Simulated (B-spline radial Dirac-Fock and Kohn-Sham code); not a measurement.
## Diagram lines of Bh³³⁺

System: the Bh³³⁺ ion in the configuration 1s2 2s2 2p6 3s2 3p6 3d10 4s2 4p6 4d10 4f14 5s2 5p6 5d6 (predicted ground configuration).

The computed values come from a radial finite-basis atomic code: Dirac-Fock ΔSCF + Breit + QED. A line energy is the difference of two single-hole energies; the list is a selection of electric-dipole transitions between resolved j subshells. Correlation energy is missing from these numbers.

```
 line  energy (eV)  wavelength (Å)
 Kβ2'     167139.2        0.074180
Kβ2''     166568.1        0.074435
  Kβ1     162319.0        0.076383
  Kβ3     160319.2        0.077336
  Kα1     144385.6        0.085870
  Kα2     136103.1        0.091096
  Lγ4      33544.5         0.36961
  Lγ3      32081.4         0.38647
  Lγ2      31510.3         0.39347
  Lγ1      31390.9         0.39497
  Lγ5      30235.6         0.41006
  Lβ3      27261.2         0.45480
  Lβ1      26948.0         0.46009
  Lβ4      25261.4         0.49080
  Lβ7      23931.4         0.51808
   Lη      23733.2         0.52241
  Lβ2      23205.9         0.53428
 Lβ15      23108.4         0.53653
  Lβ6      21953.1         0.56477
  Lα1      19023.2         0.65175
```
